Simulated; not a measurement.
Relaxation path of [ZrFCl2]+ (start shape: pyramidal, angles summing to 284°). Method: PBE0-D3(BJ)/def2-TZVP with def2 ECPs, restricted.

```xyz
4

Zr     0.0991     0.0000     1.0820
F      2.1436     0.0000    -0.1955
Cl    -1.1214     2.1140    -0.4433
Cl    -1.1214    -2.1140    -0.4433
```
Charge +1, spin multiplicity 1.

Energy above the end point at the optimiser's evaluations (trial steps that it rejected included):

```
evaluation | kcal/mol
        1 | ############################## 163.35
        2 | ################# 90.02
        3 | ##### 24.77
        4 |  1.86
        5 |  0.08
        6 |  0.00
        7 |  0.00
        8 |  0.00
```

Distances along the way (Å):

```csv
evaluation,Zr1–Cl3,Zr1–Cl4,Zr1–F2
1,2.88,2.88,2.41
2,2.71,2.71,2.14
3,2.50,2.50,1.87
5,2.26,2.26,1.83
6,2.25,2.25,1.84
8,2.25,2.25,1.84
```

Outcome: the intended bonds are there, in a shape that is pyramidal, angles summing to 327°; minimum (Cs).
